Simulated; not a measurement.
Molecular dynamics of Cl2GeH6OSi

Input:

```yaml
crystal:
  periodic: [false, false, false]
  atoms:
    - { symbol: Ge, position_ang: [0.16372, -0.111209, -0.064764] }
    - { symbol: H, position_ang: [0.936298, 0.262639, 1.54735] }
    - { symbol: Cl, position_ang: [1.811036, 0.894378, -1.075667] }
    - { symbol: H, position_ang: [-1.097293, 0.730265, 0.237665] }
    - { symbol: Cl, position_ang: [-0.560453, -1.409228, -1.732561] }
    - { symbol: O, position_ang: [0.44383, -1.718545, 1.036068] }
    - { symbol: Si, position_ang: [0.262409, -3.431397, 0.874646] }
    - { symbol: H, position_ang: [1.144884, -3.940873, -0.221105] }
    - { symbol: H, position_ang: [0.705887, -3.971879, 2.202158] }
    - { symbol: H, position_ang: [-1.176482, -3.761993, 0.627857] }
    - { symbol: H, position_ang: [0.856167, -0.817255, 1.674552] }
basis:
  gaussian: { orbitals: def2-SVP }
hamiltonian:
  xc: pbe
md:
  timestep: 0.5
  n_steps: 200
  ensemble: nve
  temperature: 100.0
  initial_velocities: maxwell_boltzmann
  seed: 8985
```

Run as:

```bash
$ dft run input.yaml --threads 4 --pin off --max-ram 5120MiB --backend cpu --events-out ev --progress --plain --runs-dir out
```

It starts at the highest image of a converged band. Of that band: Neighbouring images differ by up to 1.5 eV, so the band resolves the path poorly. A vibrational analysis at the climbing image gives one clearly imaginary mode, 1184i cm⁻¹: a first-order saddle point.

Output, in part (one step line in 3, the closing report, with atoms numbered from 0):

```
md step     0: t =     0.00 fs  T =   100.0 K  F+E_penalty+E_count = -91542.73686350 eV  E_kin = 0.116334 eV  conserved = -91542.62052950 eV  (27 SCF iters)
md step     3: t =     1.50 fs  T =    95.0 K  F+E_penalty+E_count = -91542.73104809 eV  E_kin = 0.110533 eV  conserved = -91542.62051465 eV  (31 SCF iters)
md step     6: t =     3.00 fs  T =    81.8 K  F+E_penalty+E_count = -91542.71561751 eV  E_kin = 0.095148 eV  conserved = -91542.62046978 eV  (31 SCF iters)
md step     9: t =     4.50 fs  T =    65.9 K  F+E_penalty+E_count = -91542.69704264 eV  E_kin = 0.076617 eV  conserved = -91542.62042520 eV  (31 SCF iters)
md step    12: t =     6.00 fs  T =    52.7 K  F+E_penalty+E_count = -91542.68167148 eV  E_kin = 0.061272 eV  conserved = -91542.62039909 eV  (23 SCF iters)
md step    15: t =     7.50 fs  T =    45.5 K  F+E_penalty+E_count = -91542.67330204 eV  E_kin = 0.052917 eV  conserved = -91542.62038516 eV  (23 SCF iters)
md step    18: t =     9.00 fs  T =    46.1 K  F+E_penalty+E_count = -91542.67404713 eV  E_kin = 0.053678 eV  conserved = -91542.62036941 eV  (31 SCF iters)
md step    21: t =    10.50 fs  T =    56.5 K  F+E_penalty+E_count = -91542.68610419 eV  E_kin = 0.065747 eV  conserved = -91542.62035678 eV  (31 SCF iters)
md step    24: t =    12.00 fs  T =    77.9 K  F+E_penalty+E_count = -91542.71104035 eV  E_kin = 0.090669 eV  conserved = -91542.62037167 eV  (31 SCF iters)
md step    27: t =    13.50 fs  T =   108.7 K  F+E_penalty+E_count = -91542.74684350 eV  E_kin = 0.126415 eV  conserved = -91542.62042878 eV  (31 SCF iters)
md step    30: t =    15.00 fs  T =   142.8 K  F+E_penalty+E_count = -91542.78665247 eV  E_kin = 0.166147 eV  conserved = -91542.62050545 eV  (30 SCF iters)
md step    33: t =    16.50 fs  T =   174.0 K  F+E_penalty+E_count = -91542.82287156 eV  E_kin = 0.202368 eV  conserved = -91542.62050351 eV  (30 SCF iters)
md step    36: t =    18.00 fs  T =   204.8 K  F+E_penalty+E_count = -91542.85865758 eV  E_kin = 0.238247 eV  conserved = -91542.62041057 eV  (29 SCF iters)
md step    39: t =    19.50 fs  T =   243.3 K  F+E_penalty+E_count = -91542.90363072 eV  E_kin = 0.283079 eV  conserved = -91542.62055174 eV  (29 SCF iters)
md step    42: t =    21.00 fs  T =   276.8 K  F+E_penalty+E_count = -91542.94268841 eV  E_kin = 0.321985 eV  conserved = -91542.62070361 eV  (29 SCF iters)
md step    45: t =    22.50 fs  T =   293.7 K  F+E_penalty+E_count = -91542.96234272 eV  E_kin = 0.341716 eV  conserved = -91542.62062622 eV  (29 SCF iters)
md step    48: t =    24.00 fs  T =   302.7 K  F+E_penalty+E_count = -91542.97289194 eV  E_kin = 0.352161 eV  conserved = -91542.62073064 eV  (29 SCF iters)
md step    51: t =    25.50 fs  T =   295.3 K  F+E_penalty+E_count = -91542.96433687 eV  E_kin = 0.343502 eV  conserved = -91542.62083494 eV  (29 SCF iters)
md step    54: t =    27.00 fs  T =   266.1 K  F+E_penalty+E_count = -91542.93000032 eV  E_kin = 0.309592 eV  conserved = -91542.62040839 eV  (28 SCF iters)
md step    57: t =    28.50 fs  T =   255.5 K  F+E_penalty+E_count = -91542.91759695 eV  E_kin = 0.297280 eV  conserved = -91542.62031711 eV  (30 SCF iters)
md step    60: t =    30.00 fs  T =   274.3 K  F+E_penalty+E_count = -91542.93974261 eV  E_kin = 0.319152 eV  conserved = -91542.62059045 eV  (30 SCF iters)
md step    63: t =    31.50 fs  T =   297.7 K  F+E_penalty+E_count = -91542.96683249 eV  E_kin = 0.346321 eV  conserved = -91542.62051174 eV  (30 SCF iters)
md step    66: t =    33.00 fs  T =   328.6 K  F+E_penalty+E_count = -91543.00277937 eV  E_kin = 0.382267 eV  conserved = -91542.62051196 eV  (29 SCF iters)
md step    69: t =    34.50 fs  T =   365.9 K  F+E_penalty+E_count = -91543.04629823 eV  E_kin = 0.425662 eV  conserved = -91542.62063606 eV  (30 SCF iters)
md step    72: t =    36.00 fs  T =   399.3 K  F+E_penalty+E_count = -91543.08500802 eV  E_kin = 0.464528 eV  conserved = -91542.62048009 eV  (31 SCF iters)
md step    75: t =    37.50 fs  T =   439.8 K  F+E_penalty+E_count = -91543.13226165 eV  E_kin = 0.511681 eV  conserved = -91542.62058065 eV  (30 SCF iters)
md step    78: t =    39.00 fs  T =   477.0 K  F+E_penalty+E_count = -91543.17567298 eV  E_kin = 0.554887 eV  conserved = -91542.62078595 eV  (30 SCF iters)
md step    81: t =    40.50 fs  T =   492.6 K  F+E_penalty+E_count = -91543.19368814 eV  E_kin = 0.573066 eV  conserved = -91542.62062179 eV  (29 SCF iters)
md step    84: t =    42.00 fs  T =   500.4 K  F+E_penalty+E_count = -91543.20277184 eV  E_kin = 0.582135 eV  conserved = -91542.62063706 eV  (30 SCF iters)
md step    87: t =    43.50 fs  T =   499.3 K  F+E_penalty+E_count = -91543.20153833 eV  E_kin = 0.580799 eV  conserved = -91542.62073928 eV  (30 SCF iters)
md step    90: t =    45.00 fs  T =   482.9 K  F+E_penalty+E_count = -91543.18213867 eV  E_kin = 0.561736 eV  conserved = -91542.62040291 eV  (30 SCF iters)
md step    93: t =    46.50 fs  T =   481.8 K  F+E_penalty+E_count = -91543.18095950 eV  E_kin = 0.560545 eV  conserved = -91542.62041418 eV  (30 SCF iters)
md step    96: t =    48.00 fs  T =   496.4 K  F+E_penalty+E_count = -91543.19810914 eV  E_kin = 0.577440 eV  conserved = -91542.62066895 eV  (28 SCF iters)
md step    99: t =    49.50 fs  T =   503.8 K  F+E_penalty+E_count = -91543.20659115 eV  E_kin = 0.586123 eV  conserved = -91542.62046788 eV  (30 SCF iters)
md step   102: t =    51.00 fs  T =   520.5 K  F+E_penalty+E_count = -91543.22595459 eV  E_kin = 0.605531 eV  conserved = -91542.62042351 eV  (30 SCF iters)
md step   105: t =    52.50 fs  T =   551.6 K  F+E_penalty+E_count = -91543.26231408 eV  E_kin = 0.641753 eV  conserved = -91542.62056072 eV  (30 SCF iters)
md step   108: t =    54.00 fs  T =   586.6 K  F+E_penalty+E_count = -91543.30278357 eV  E_kin = 0.682385 eV  conserved = -91542.62039897 eV  (29 SCF iters)
md step   111: t =    55.50 fs  T =   635.9 K  F+E_penalty+E_count = -91543.36036622 eV  E_kin = 0.739804 eV  conserved = -91542.62056232 eV  (29 SCF iters)
md step   114: t =    57.00 fs  T =   682.5 K  F+E_penalty+E_count = -91543.41483621 eV  E_kin = 0.793970 eV  conserved = -91542.62086596 eV  (29 SCF iters)
md step   117: t =    58.50 fs  T =   698.3 K  F+E_penalty+E_count = -91543.43304623 eV  E_kin = 0.812314 eV  conserved = -91542.62073182 eV  (29 SCF iters)
md step   120: t =    60.00 fs  T =   695.5 K  F+E_penalty+E_count = -91543.42973616 eV  E_kin = 0.809082 eV  conserved = -91542.62065401 eV  (29 SCF iters)
md step   123: t =    61.50 fs  T =   684.1 K  F+E_penalty+E_count = -91543.41652670 eV  E_kin = 0.795871 eV  conserved = -91542.62065607 eV  (28 SCF iters)
md step   126: t =    63.00 fs  T =   667.4 K  F+E_penalty+E_count = -91543.39682937 eV  E_kin = 0.776405 eV  conserved = -91542.62042387 eV  (28 SCF iters)
md step   129: t =    64.50 fs  T =   665.7 K  F+E_penalty+E_count = -91543.39499292 eV  E_kin = 0.774481 eV  conserved = -91542.62051191 eV  (29 SCF iters)
md step   132: t =    66.00 fs  T =   671.3 K  F+E_penalty+E_count = -91543.40163982 eV  E_kin = 0.780972 eV  conserved = -91542.62066827 eV  (30 SCF iters)
md step   135: t =    67.50 fs  T =   670.9 K  F+E_penalty+E_count = -91543.40090479 eV  E_kin = 0.780523 eV  conserved = -91542.62038176 eV  (27 SCF iters)
md step   138: t =    69.00 fs  T =   690.8 K  F+E_penalty+E_count = -91543.42393592 eV  E_kin = 0.803621 eV  conserved = -91542.62031459 eV  (30 SCF iters)
md step   141: t =    70.50 fs  T =   738.6 K  F+E_penalty+E_count = -91543.47975677 eV  E_kin = 0.859240 eV  conserved = -91542.62051629 eV  (29 SCF iters)
md step   144: t =    72.00 fs  T =   796.2 K  F+E_penalty+E_count = -91543.54676351 eV  E_kin = 0.926272 eV  conserved = -91542.62049166 eV  (30 SCF iters)
md step   147: t =    73.50 fs  T =   859.4 K  F+E_penalty+E_count = -91543.62055900 eV  E_kin = 0.999825 eV  conserved = -91542.62073374 eV  (30 SCF iters)
md step   150: t =    75.00 fs  T =   902.7 K  F+E_penalty+E_count = -91543.67108508 eV  E_kin = 1.050163 eV  conserved = -91542.62092231 eV  (30 SCF iters)
md step   153: t =    76.50 fs  T =   910.9 K  F+E_penalty+E_count = -91543.68018327 eV  E_kin = 1.059651 eV  conserved = -91542.62053207 eV  (30 SCF iters)
md step   156: t =    78.00 fs  T =   920.9 K  F+E_penalty+E_count = -91543.69176824 eV  E_kin = 1.071286 eV  conserved = -91542.62048222 eV  (29 SCF iters)
md step   159: t =    79.50 fs  T =   938.1 K  F+E_penalty+E_count = -91543.71218422 eV  E_kin = 1.091372 eV  conserved = -91542.62081188 eV  (30 SCF iters)
md step   162: t =    81.00 fs  T =   934.1 K  F+E_penalty+E_count = -91543.70729706 eV  E_kin = 1.086644 eV  conserved = -91542.62065339 eV  (29 SCF iters)
md step   165: t =    82.50 fs  T =   919.4 K  F+E_penalty+E_count = -91543.69017919 eV  E_kin = 1.069537 eV  conserved = -91542.62064264 eV  (29 SCF iters)
md step   168: t =    84.00 fs  T =   899.0 K  F+E_penalty+E_count = -91543.66646725 eV  E_kin = 1.045896 eV  conserved = -91542.62057145 eV  (30 SCF iters)
md step   171: t =    85.50 fs  T =   884.1 K  F+E_penalty+E_count = -91543.64873321 eV  E_kin = 1.028476 eV  conserved = -91542.62025755 eV  (30 SCF iters)
md step   174: t =    87.00 fs  T =   903.4 K  F+E_penalty+E_count = -91543.67145678 eV  E_kin = 1.051004 eV  conserved = -91542.62045311 eV  (28 SCF iters)
md step   177: t =    88.50 fs  T =   937.7 K  F+E_penalty+E_count = -91543.71164176 eV  E_kin = 1.090882 eV  conserved = -91542.62075988 eV  (30 SCF iters)
md step   180: t =    90.00 fs  T =   956.1 K  F+E_penalty+E_count = -91543.73294058 eV  E_kin = 1.112308 eV  conserved = -91542.62063271 eV  (29 SCF iters)
md step   183: t =    91.50 fs  T =   965.5 K  F+E_penalty+E_count = -91543.74384760 eV  E_kin = 1.123175 eV  conserved = -91542.62067226 eV  (30 SCF iters)
md step   186: t =    93.00 fs  T =   968.9 K  F+E_penalty+E_count = -91543.74765980 eV  E_kin = 1.127142 eV  conserved = -91542.62051787 eV  (29 SCF iters)
md step   189: t =    94.50 fs  T =   983.2 K  F+E_penalty+E_count = -91543.76430493 eV  E_kin = 1.143825 eV  conserved = -91542.62047985 eV  (29 SCF iters)
md step   192: t =    96.00 fs  T =  1010.9 K  F+E_penalty+E_count = -91543.79682745 eV  E_kin = 1.175991 eV  conserved = -91542.62083679 eV  (29 SCF iters)
md step   195: t =    97.50 fs  T =  1014.9 K  F+E_penalty+E_count = -91543.80156726 eV  E_kin = 1.180686 eV  conserved = -91542.62088109 eV  (29 SCF iters)
md step   198: t =    99.00 fs  T =   990.2 K  F+E_penalty+E_count = -91543.77238460 eV  E_kin = 1.151949 eV  conserved = -91542.62043537 eV  (29 SCF iters)
md step   200: t =   100.00 fs  T =   979.0 K  F+E_penalty+E_count = -91543.75927026 eV  E_kin = 1.138878 eV  conserved = -91542.62039223 eV  (28 SCF iters)
Total energy: -91543.75931145 eV, -3364.1711041071 hartree
Atom 0 at     0.155310     0.312017    -0.199211 Å, force    -0.053035     0.319359     1.589709 eV/Å
Atom 1 at     0.528163    -0.116730     1.299589 Å, force    -0.008517     0.446952    -0.866688 eV/Å
Atom 2 at     1.804373     0.980116    -1.386043 Å, force     0.563923     0.547055    -0.087708 eV/Å
Atom 3 at    -1.025478     1.325934    -0.271870 Å, force     0.141018    -0.101510    -0.117366 eV/Å
Atom 4 at    -0.286918    -1.485545    -1.207323 Å, force    -0.687418    -0.947980    -0.896219 eV/Å
Atom 5 at    -0.013196    -2.496185     1.544178 Å, force     0.192796    -0.930790    -0.171619 eV/Å
Atom 6 at     0.228347    -3.976798     0.708156 Å, force    -0.326469     0.270965    -0.528191 eV/Å
Atom 7 at     1.384404    -3.944314    -0.245047 Å, force     0.128290     0.024092     0.015150 eV/Å
Atom 8 at     0.514707    -5.088430     1.695474 Å, force    -0.123519     0.133719     0.072089 eV/Å
Atom 9 at    -1.015039    -4.241855    -0.087939 Å, force     0.008958    -0.196155     0.088235 eV/Å
Atom 10 at     0.406137    -2.721259     2.383278 Å, force     0.163974     0.434294     0.902609 eV/Å
Dipole moment:    -0.047619    -0.005932     0.508125 e Å
```

All steps were run. The conserved energy stayed within 0.039 meV per atom of its start (net change 0.012 meV per atom), so the integration is sound. The kinetic energy rose, since the run started high on the potential surface and went downhill. It ends in pieces (Cl2GeH2 + H4OSi), so much of that is their flight and rotation, not heat. A run of 0.1 ps of so small a system gives no equilibrium averages. The orbitals stay closed-shell, which can raise the energy where a bond breaks towards radicals; this wasn't checked here.

Between its relaxed ends the band would form Ge1–O6, H2–H11 and break Ge1–H2, O6–H11. These pairs go: Ge1–O6 1.97 → 3.31 Å, H2–H11 1.09 → 2.82 Å, Ge1–H2 1.83 → 1.60 Å, O6–H11 1.18 → 0.96 Å. In the last frame they stand as before the step (other bonds may differ from the relaxed reactants and products). It ends as Cl2GeH2 + H4OSi. Pairs count as bonded within 1.25 times the sum of covalent radii (0.12 Å more for H–H).

Last frame:

```xyz
11
Properties=species:S:1:pos:R:3
Ge 0.155 0.312 -0.199
H 0.528 -0.117 1.300
Cl 1.804 0.980 -1.386
H -1.026 1.326 -0.272
Cl -0.287 -1.486 -1.207
O -0.013 -2.496 1.544
Si 0.228 -3.977 0.708
H 1.384 -3.944 -0.245
H 0.515 -5.088 1.696
H -1.015 -4.242 -0.088
H 0.406 -2.721 2.383
```

The run took 3.3 min on 4 threads of Intel(R) Xeon(R) Platinum 8488C (Sapphire Rapids) (shared host), peak memory 0.21 GiB.
